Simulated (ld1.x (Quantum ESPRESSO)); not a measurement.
silver: PAW pseudisation with BLYP, fully relativistic reference atom.

```
Element                 : silver (Ag)
Generator               : ld1.x (Quantum ESPRESSO) 7.5
Type                    : PAW
Functional              : BLYP
Relativity              : fully relativistic
Frozen core             : [Kr]
Valence charge          : 11
Reference configuration : 4d10 5s1 5p0
Partial waves           : 5s (bound): rcut 1.65, rcutus 2.00 bohr; 5s channel at 4.9 Ry: rcut 1.65, rcutus 2.00 bohr; 5p (bound, empty): rcut 3.50, rcutus 3.95 bohr; 5p channel at 2.25 Ry: rcut 3.50, rcutus 3.95 bohr; 4d (bound): rcut 1.30, rcutus 1.60 bohr; 4d channel at 0.7 Ry: rcut 1.30, rcutus 1.60 bohr; 4f channel at 0.4 Ry: rcut 3.20, rcutus 3.90 bohr; 4f channel at 1.45 Ry: rcut 3.20, rcutus 3.90 bohr
Local potential         : all-electron potential smoothed inside 1.40 bohr (lloc = -2)
Core correction         : Bessel-smoothed model core inside 1.25 bohr
Augmentation charge     : BESSEL, radius 1.25 bohr
```

Open shells are filled in proportion to 2j + 1 (rel_dist='average').

All-electron outer shells of the reference configuration (BLYP, scalar-relativistic, ld1.x):

```csv
shell,level (eV),outermost node (bohr),outermost maximum (bohr)
4s,-94.96,0.44,0.82
4p,-58.45,0.44,0.87
4d,-7.33,0.43,1.04
5s,-4.45,1.11,2.49
5p,-0.77,1.25,3.86
```

Task: Is a potential produced?

Result: No. ld1.x (Quantum ESPRESSO) 7.5 stopped with "run_pseudo: Errors in PS-KS equation": the pseudo-atom solver did not find the valence states with the expected number of nodes, which is the usual sign of a ghost state. Before that it printed "Warning: n=1, l=0 expected 0 nodes, found 1".

Cost: the run behind this lasted 0.92 s of wall time on one thread (processor not recorded).
